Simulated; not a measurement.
A nudged elastic band was laid between two geometries of AlH3O3 + H4Si (12 atoms, charge 0, multiplicity 1).

All numbers below come from RKS B3LYP-D4/def2-SVP.

```json
{
  "movable images": "7",
  "climbing image": "yes",
  "spring": "5.0 eV/Å²",
  "optimiser": "quadratic models (default)",
  "start path": "through a guess of the saddle point",
  "force threshold": "0.05 eV/Å",
  "iteration limit": "60",
  "end points": "relaxed"
}
```

Image 0:

```xyz
12
Properties=species:S:1:pos:R:3
Al -0.075 -0.368 0.423
O -0.264 -1.105 1.943
H -1.083 -1.410 2.339
O 1.488 0.228 0.059
H 1.765 0.400 -0.846
O -1.207 -0.417 -0.850
H -2.052 -0.873 -0.862
Si 0.214 2.810 0.909
H 1.531 2.830 1.587
H 0.324 2.888 -0.570
H -0.626 3.944 1.393
H -0.541 1.569 1.308
```

Image 8:

```xyz
12
Properties=species:S:1:pos:R:3
Al 0.197 0.433 0.184
O -0.334 -0.341 1.964
H -1.161 -0.720 1.585
O 1.717 -0.200 -0.298
H 1.891 -1.120 -0.514
O -1.285 -0.373 -0.309
H -1.594 -0.536 -1.203
Si 0.178 2.841 0.599
H 1.484 3.378 1.103
H -0.197 3.660 -0.601
H -0.835 3.191 1.660
H -0.586 0.283 2.663
```

Q: What changes between the two ends?

A: Bonds broken: Si8–H12. Bonds formed: Al1–Si8, O2–H12. AlH3O3 + H4Si becomes AlH7O3Si.

Q: Give the energies along the band, and the barrier.

A: The run converged. The highest image is number 3 of 0 to 8, 136.7 kJ/mol above the first end and 99.9 kJ/mol above the last; the last end lies 36.8 kJ/mol above the first. Neighbouring images differ by up to 1.3 eV, so the band resolves the path poorly. A vibrational analysis at the climbing image gives one clearly imaginary mode, 1230i cm⁻¹: a first-order saddle point. The orbitals stay closed-shell, which can raise the energy where a bond breaks towards radicals; this wasn't checked here.

```json
{"image": "0", "path coordinate (Å)": "0.00", "energy (kJ/mol)": "0.0", "Si8–H12 (Å)": "1.51", "Al1–Si8 (Å)": "3.23", "O2–H12 (Å)": "2.76"}
{"image": "1", "path coordinate (Å)": "1.04", "energy (kJ/mol)": "4.2", "Si8–H12 (Å)": "1.50", "Al1–Si8 (Å)": "3.19", "O2–H12 (Å)": "2.61"}
{"image": "2", "path coordinate (Å)": "2.07", "energy (kJ/mol)": "11.2", "Si8–H12 (Å)": "1.50", "Al1–Si8 (Å)": "3.18", "O2–H12 (Å)": "2.32"}
{"image": "3", "path coordinate (Å)": "3.11", "energy (kJ/mol)": "136.7", "Si8–H12 (Å)": "1.91", "Al1–Si8 (Å)": "2.67", "O2–H12 (Å)": "1.25"}
{"image": "4", "path coordinate (Å)": "3.83", "energy (kJ/mol)": "76.0", "Si8–H12 (Å)": "2.54", "Al1–Si8 (Å)": "2.49", "O2–H12 (Å)": "0.98"}
{"image": "5", "path coordinate (Å)": "4.55", "energy (kJ/mol)": "46.7", "Si8–H12 (Å)": "3.09", "Al1–Si8 (Å)": "2.45", "O2–H12 (Å)": "0.97"}
{"image": "6", "path coordinate (Å)": "5.27", "energy (kJ/mol)": "42.7", "Si8–H12 (Å)": "3.26", "Al1–Si8 (Å)": "2.44", "O2–H12 (Å)": "0.97"}
{"image": "7", "path coordinate (Å)": "5.99", "energy (kJ/mol)": "37.1", "Si8–H12 (Å)": "3.41", "Al1–Si8 (Å)": "2.44", "O2–H12 (Å)": "0.97"}
{"image": "8", "path coordinate (Å)": "6.70", "energy (kJ/mol)": "36.8", "Si8–H12 (Å)": "3.37", "Al1–Si8 (Å)": "2.44", "O2–H12 (Å)": "0.97"}
```

Q: What is the geometry of the highest image?

A: 
```xyz
12
Properties=species:S:1:pos:R:3
Al 0.031 -0.002 0.265
O -0.141 -0.360 2.054
H -1.001 -0.684 2.366
O 1.597 -0.329 -0.309
H 1.974 -0.159 -1.174
O -1.463 -0.305 -0.498
H -1.633 -0.429 -1.434
Si 0.041 2.564 1.008
H 1.247 3.173 1.645
H 0.146 2.858 -0.464
H -1.175 3.294 1.482
H -0.148 0.877 1.892
```

The band took 47 iterations and about 18 core-minutes.

Run time: 5 min on 4 threads of Intel(R) Xeon(R) 6975P-C (Granite Rapids), on a shared host, peak memory 0.3 GiB.
